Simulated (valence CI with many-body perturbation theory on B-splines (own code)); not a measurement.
The numbers below are computed, except where a source is named.
## Sensitivity of CI+MBPT for Fm LXII

Level of theory: valence CI with perturbative core correlation (CI+MBPT): three valence electrons over a frozen Dirac-Fock core [Kr], radial functions for each j: 6 s, 6 p, 5 d, 5 f, 1 g, with the one-electron correlation potential Σ1, the two-electron term Σ2, the three-electron term Σ3, Breit, model QED; selected CI, second order for the rest, scaled by the run's own slope (own B-spline code, finite nucleus).

No measured spectrum was set against this ion. As an estimate, large intervals hold to a few tenths of a per cent, small ones and those within an open d or f shell to about a per cent. The list stops below the first excitations out of the core. Only levels of the ground parity were solved; by the run's estimate the other parity begins above the list, which can be wrong where configurations are misplaced.

The reference run has the lowest level (4d3/2^3) J=3/2 and an ionisation energy of 4071.77 eV. Its largest variational space holds 2360 state functions.

Levels are named by their leading jj configuration (3d3/2^4 stands for four electrons in 3d with j = 3/2), which in mixed levels can hold well under half, so a name can repeat and another be missing. Letters in brackets count levels of one name in rising energy.

Changed runs:
A. selection threshold (hartree) 2e-08 → 1e-05; screening of Σ1 on → off
B. size limit of the variational space 10000 → 1500; second order for the rest on → off
C. orbitals per symmetry with explicit Σ2 and valence Breit (the others get mean screening factors) 5 → 4; cutoff of virtual states (hartree) 20000 → 6840
D. start configuration 4d3 → 4s3 (bad on purpose)

Excitation energies of the reference run in cm⁻¹, and shifts in cm⁻¹:

| Level | Reference | A | B | C |
| --- | --- | --- | --- | --- |
| (4d3/2^2 4d5/2) J=5/2 [a] | 686735 | +425 | +3.4 | -21 |
| (4d3/2^2 4d5/2) J=3/2 | 712579 | +423 | +0.4 | -18 |
| (4d3/2^2 4d5/2) J=9/2 | 737075 | +425 | -4.3 | -16 |
| (4d3/2^2 4d5/2) J=7/2 | 739722 | +426 | +4.5 | -17 |
| (4d3/2^2 4d5/2) J=1/2 | 740124 | +424 | -5.0 | -17 |
| (4d3/2^2 4d5/2) J=5/2 [b] | 857275 | +427 | +12 | +14 |
| (4d3/2 4d5/2^2) J=7/2 [a] | 1415300 | +847 | -1.0 | -31 |
| (4d3/2 4d5/2^2) J=9/2 | 1442120 | +849 | -4.5 | -31 |
| (4d3/2 4d5/2^2) J=3/2 [a] | 1462000 | +847 | -0.4 | -20 |
| (4d3/2 4d5/2^2) J=1/2 | 1477270 | +847 | -4.9 | -24 |
| (4d3/2 4d5/2^2) J=5/2 [a] | 1477690 | +846 | +6.0 | -21 |
| (4d3/2 4d5/2^2) J=11/2 | 1487520 | +849 | -4.6 | -22 |
| Ionisation energy (eV) | 4071.77 | +0.20 | -0.00065 | -0.0022 |

Run D: It gave no result: a shell was given more electrons than it holds. The program said: "a valence shell holds more than 4l+2 electrons".

Time and hardware: 4 of the runs behind this took 29 to 36 s of wall time each, on one thread of Arm Neoverse V1. The hosts were shared with other jobs.
